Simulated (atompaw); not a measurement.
## Logarithmic derivatives: vanadium, PAW (atompaw)

vanadium, PAW, made with atompaw 4.2.0.5 (LDA (PW92), scalar-relativistic). Core [Ne] 3s2, reference 3p6 3d3 4s2 4p0. Waves: 4s (bound): rc 2.85 bohr; 4s channel at 2.35 Ry: rc 2.85 bohr; 3p (bound): rc 1.15 bohr; 4p (bound, empty): rc 2.85 bohr; 3d (bound): rc 2.15 bohr; 3d channel at 3.5 Ry: rc 2.15 bohr. Local part: troulliermartins scheme with l = 3 at 0 Ry, radius 2.60 bohr. Core correction: smooth core density matched at 2.65 bohr. Augmentation charge: besselshape compensation charge, radius 2.80 bohr; PAW radius 2.85 bohr; waves and projectors: custom rrkj gramschmidtortho.

The phase is arctan(r·u′/u) with u = r·R(r), unwrapped; energies in Ry, scanned from -5 to 5 Ry. A pole is an energy at which the radial function vanishes at the test radius. The pseudo phase is shifted by a multiple of π to meet the all-electron one at the reference energy, and phase errors are pseudo minus all-electron; the curves can meet again beyond the range given. Levels narrower than the energy grid can be missing from the lists of poles.

```tsv
channel	radius (bohr)	reference energy (Ry)	poles, all-electron	poles, pseudo	unbroken range about the reference energy with phases within 0.05 rad	phase error 1 Ry above the reference energy (rad)
s	2.87	-0.36	1.30	1.30, 3.53	below 3.4	-0.001
p	2.87	-0.11	-3.20, 2.12	-3.20, 1.81	below 1.9	-0.026
d	2.87	-0.40	-0.25, 3.50	-0.24, 3.50	below 1.0	+0.016
```

Phases in the s channel:

| E (Ry) | all-electron | pseudo |
| --- | --- | --- |
| -5.00 | 1.414 | 1.401 |
| -4.52 | 1.393 | 1.390 |
| -4.04 | 1.379 | 1.377 |
| -3.56 | 1.362 | 1.361 |
| -3.08 | 1.341 | 1.340 |
| -2.60 | 1.312 | 1.311 |
| -2.12 | 1.269 | 1.268 |
| -1.64 | 1.198 | 1.197 |
| -1.16 | 1.056 | 1.055 |
| -0.68 | 0.639 | 0.638 |
| -0.20 | -0.624 | -0.624 |
| 0.28 | -1.270 | -1.270 |
| 0.76 | -1.466 | -1.466 |
| 1.24 | -1.562 | -1.562 |
| 1.72 | -1.628 | -1.628 |
| 2.20 | -1.686 | -1.686 |
| 2.68 | -1.751 | -1.752 |
| 3.16 | -1.845 | -1.854 |
| 3.64 | -2.027 | -5.054 |
| 4.12 | -2.567 | -5.546 |
| 4.60 | -3.801 | -6.793 |

The atompaw run behind this needed 7.4 s on one thread (processor not recorded).
